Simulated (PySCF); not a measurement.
## A series of derivatives of silole

Parent skeleton `[CH:1]1=[CH:2][SiH2:3][CH:4]=[CH:5]1`; one hydrogen on atom 1 is replaced by X. Hydrogens on one atom are averaged.

PySCF 2.14 calculation with GFN2-xTB geometry and PBE0/pcSseg-1 with gauge-including orbitals; single conformer, one averaged value for each set of equivalent atoms, no solvent, no relativistic terms.

References, each an isolated molecule treated in the same way: TMS for $^{13}$C (σref 186.93) and $^{29}$Si (σref 349.16) and $^{1}$H (σref 31.72).

Parent (X = H): C1 156.7, C2 134.6, Si3 -46.1, C4 134.6, C5 156.7, H(C2) 6.26, H(Si3) 4.60, H(C4) 6.26, H(C5) 7.35 ppm. Effects are Δδ = δ(X) − δ(H), positive for deshielding.

Known members:
| X | C1 | C2 | Si3 | C4 | C5 | H(C2) | H(Si3) | H(C4) | H(C5) |
| --- | --- | --- | --- | --- | --- | --- | --- | --- | --- |
| CCl3 | +9.7 | -1.4 | +7.4 | +1.6 | +0.4 | +0.42 | +0.16 | +0.18 | +0.25 |
| Cl | +2.5 | -8.8 | +2.0 | +2.4 | +2.2 | -0.30 | +0.08 | +0.15 | -0.34 |
| NHCHO | -2.8 | -27.6 | +7.5 | +5.3 | -3.6 | +0.51 | +0.19 | +0.25 | -0.65 |
| iPr | +20.7 | -10.6 | +0.5 | +2.1 | -2.3 | -0.54 | +0.01 | +0.07 | +0.05 |
| OCHO | +11.0 | -23.4 | +4.3 | +1.6 | -1.7 | +0.57 | +0.16 | +0.14 | -0.30 |

Four more derivatives gave (Δδ, ppm):
```csv
compound,C1,C2,Si3,C4,C5,H(C2),H(Si3),H(C4),H(C5)
1,+23.8,-51.3,+2.7,+2.4,-0.7,-2.23,+0.13,+0.13,-0.32
2,+9.0,-5.2,+7.2,+1.7,+0.0,-0.31,+0.13,+0.19,+0.38
3,-1.8,-13.0,+4.7,+2.0,-2.5,+0.22,+0.21,+0.19,+0.28
4,+0.4,+3.6,+6.4,+2.8,-2.9,+0.59,+0.14,+0.20,+0.10
```

Question: Their substituents are 2-furyl, CF3, CHCl2, OCH3. Which is which?

Answer: 1: X = OCH3 (COC1=C[SiH2]C=C1); 2: X = CHCl2 (ClC(Cl)C1=C[SiH2]C=C1); 3: X = 2-furyl (C1=CC(c2ccco2)=C[SiH2]1); 4: X = CF3 (FC(F)(F)C1=C[SiH2]C=C1).

Cost: 10 timed runs behind this (PBE0/pcSseg-1 NMR shielding; inputs of 11 to 20 atoms) took 7 s to 2.5 min of wall time each (median 80 s), on one thread of AMD EPYC or Arm Neoverse N1 (where recorded). Some hosts were shared with other jobs, which can slow a run.
